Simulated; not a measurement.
Trend from Be to Ra: ionisation energy by Delta-SCF between NIST ground configurations, and size. Method: scalar-relativistic Kohn-Sham, PBE, spin-polarised, spherical densities, point nucleus; open shells are filled with parallel spins first (spin-orbit coupling, left out, can overturn this in heavy ions); computed with a radial shooting solver on a logarithmic mesh with Libxc functionals.

species  configuration  configuration of the ion  IE (eV)  NIST (eV)  kind  outermost  <r> outermost (bohr)
Be            [He] 2s2                  [He] 2s1    8.998      9.323  exp.         2s                  2.60
Mg            [Ne] 3s2                  [Ne] 3s1    7.623      7.646  exp.         3s                  3.15
Ca            [Ar] 4s2                  [Ar] 4s1    6.092      6.113  exp.         4s                  4.02
Sr            [Kr] 5s2                  [Kr] 5s1    5.699      5.695  exp.         5s                  4.33
Ba            [Xe] 6s2                  [Xe] 6s1    5.206      5.212  exp.         6s                  4.79
Ra            [Rn] 7s2                  [Rn] 7s1    5.294      5.278  exp.         7s                  4.74

Reference values: NIST Atomic Spectra Database (measured). Nuclear size, the Breit interaction and QED, all absent here, shift the 1s and 2s values of heavy ions.

Run times: 12 timed runs behind this took 0.05 to 0.36 s of wall time each (median 0.13 s), on one thread (processor not recorded).
